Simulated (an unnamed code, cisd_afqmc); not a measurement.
Species: CH3S, charge 0, doublet. CH3S (SMILES [CH2]S, doublet).
wB97X-D3(BJ)/def2-SVP geometry:
```
C
H 1 1.0901
H 1 1.0909 2 121.14
S 1 1.7225 2 121.77 3 -174.65
H 4 1.3464 1 98.01 2 -5.32
```
Charge 0, spin multiplicity 2.

Total energies in cc-pV(D+d)Z, 13 correlated electrons, 6 frozen orbitals. UHF or UKS for unpaired electrons; spin-orbit terms are left out. Correlated methods leave the cores frozen. No relativity. AFQMC/CISD: phaseless, guided by CISD from CCSD amplitudes; bars are statistical, one sigma. Outlying blocks are dropped, and bars are widened where a walk drifts. Over all cases where full CI ran beside it in this data, AFQMC minus full CI had a median of +0.1 mEh and passed +0.4 mEh in a tenth of the cases.

```csv
method,program,energy (Eh),minus AFQMC/CISD (mEh)
HF,unnamed code,-437.10324,303.1 ± 0.2
MP2,unnamed code,-437.36103,45.3 ± 0.2
CCSD,unnamed code,-437.39715,9.2 ± 0.2
CCSD(T),unnamed code,-437.40533,1.0 ± 0.2
AFQMC/CISD,cisd_afqmc,-437.4063 ± 0.0002,0.0
```

The unnamed code is an electronic-structure program.
